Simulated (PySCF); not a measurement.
A series of related molecules.

All values: PBE0/pcSseg-1 (PySCF) at GFN2-xTB geometries, gas phase, one conformer each.

**Question.** Rank by the lowest Hirshfeld charge on any atom, highest value first.
A. `[SiH3][C@@]1(C[C@H]1F)C#C/C=N\C`
B. `C#C[C@@]1([SiH3])C[C@H]1F`
C. `CC#C[C@@]1([SiH3])C[C@H]1F`

**Answer.** C (-0.103 e), B (-0.119 e), A (-0.144 e).

**Question.** Rank by HOMO–LUMO gap, lowest first.
A. `C(#C[C@@]1([C@@H](C1)F)[SiH3])/C=N\C`
B. `C=CCC#C[C@@]1([SiH3])C[C@H]1F`
C. `C#C[C@@]1([SiH3])C[C@H]1F`
D. `C=CC#C[C@@]1([SiH3])C[C@H]1F`

**Answer.** D (5.90 eV), A (6.15 eV), B (7.48 eV), C (7.81 eV).

**Question.** Rank by LUMO energy, lowest first.
A. `C=CC#C[C@@]1([SiH3])C[C@H]1F`
B. `C/N=C\C#C[C@@]1([SiH3])C[C@H]1F`
C. `C=CCC#C[C@@]1([SiH3])C[C@H]1F`

**Answer.** B (-1.04 eV), A (-0.76 eV), C (0.43 eV).

All values together:

| SMILES | change | formula | μ (D) | HOMO (eV) | LUMO (eV) | lowest IAO charge (e) | highest IAO charge (e) | lowest Hirshfeld charge (e) | highest Hirshfeld charge (e) |
| --- | --- | --- | --- | --- | --- | --- | --- | --- | --- |
| C#C[C@@]1([SiH3])C[C@H]1F | parent | C5H7FSi | 1.80 | -7.46 | 0.35 | -0.295 (F) | +0.633 (Si) | -0.119 (C) | +0.328 (Si) |
| C=CC#C[C@@]1([SiH3])C[C@H]1F | H on C replaced by vinyl | C7H9FSi | 1.67 | -6.66 | -0.76 | -0.296 (F) | +0.632 (Si) | -0.101 (F) | +0.326 (Si) |
| C/N=C\C#C[C@@]1([SiH3])C[C@H]1F | H on C replaced by CH=NMe | C7H10FNSi | 3.80 | -7.19 | -1.04 | -0.312 (C) | +0.630 (Si) | -0.144 (N) | +0.329 (Si) |
| C=CCC#C[C@@]1([SiH3])C[C@H]1F | H on C replaced by allyl | C8H11FSi | 1.24 | -7.04 | 0.43 | -0.319 (C) | +0.628 (Si) | -0.109 (C) | +0.325 (Si) |
| CC#C[C@@]1([SiH3])C[C@H]1F | H on C replaced by CH3 | C6H9FSi | 1.21 | -6.98 | 0.53 | -0.435 (C) | +0.631 (Si) | -0.103 (F) | +0.323 (Si) |

Conformers: `[CH2:1]=[CH:2][CH2:3][C:4]#[C:5][C@@:6]1([SiH3:7])[CH2:8][C@H:9]1[F:10]` with C1–C2–C3–C4 -1°.

**Question.** Give the shifts from the parent, `C#C[C@@]1([SiH3])C[C@H]1F`.

**Answer.** 
```tsv
SMILES	change in μ (D)	change in HOMO (eV)	change in LUMO (eV)
C=CC#C[C@@]1([SiH3])C[C@H]1F	-0.13	+0.80	-1.11
C/N=C\C#C[C@@]1([SiH3])C[C@H]1F	+2.00	+0.27	-1.39
C=CCC#C[C@@]1([SiH3])C[C@H]1F	-0.56	+0.42	+0.08
CC#C[C@@]1([SiH3])C[C@H]1F	-0.59	+0.48	+0.18
```

Cost: 5 timed runs behind this (PBE0/pcSseg-1 NMR shielding; inputs of 14 to 21 atoms) took 48 s to 1.9 min of wall time each (median 70 s), on one thread of Arm Neoverse N1. The hosts were shared with other jobs.
